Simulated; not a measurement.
Removal energies from the actinium ion Ac5+, [Hg] 6p4, by Delta-SCF beside the eigenvalue of the level emptied. All-electron calculation, scalar-relativistic Kohn-Sham, PBE, spin-polarised, spherical densities, finite nucleus; Fermi nuclear charge, rms radius of each element as measured or else 0.836 A^(1/3) + 0.57 fm. Program: a radial shooting solver on a logarithmic mesh with Libxc functionals. Open shells are filled with parallel spins first.

| removed from | final configuration | Delta-SCF (eV) | -eigenvalue (eV) |
|---|---|---|---|
| 6p | [Hg] 6p3 | 68.779 | 63.164 |
| 6s | [Xe] 4f14 5d10 6s1 6p4 | 92.306 | 85.750 |
| 5d | [Xe] 4f14 5d9 6s2 6p4 | 138.24 | 128.54 |
| 5p | [Kr] 4d10 4f14 5s2 5p5 5d10 6s2 6p4 | 234.76 | 223.97 |

Timing: 5 timed runs behind this needed 0.26 to 0.3 s of wall time each (median 0.28 s), on one thread (processor not recorded).
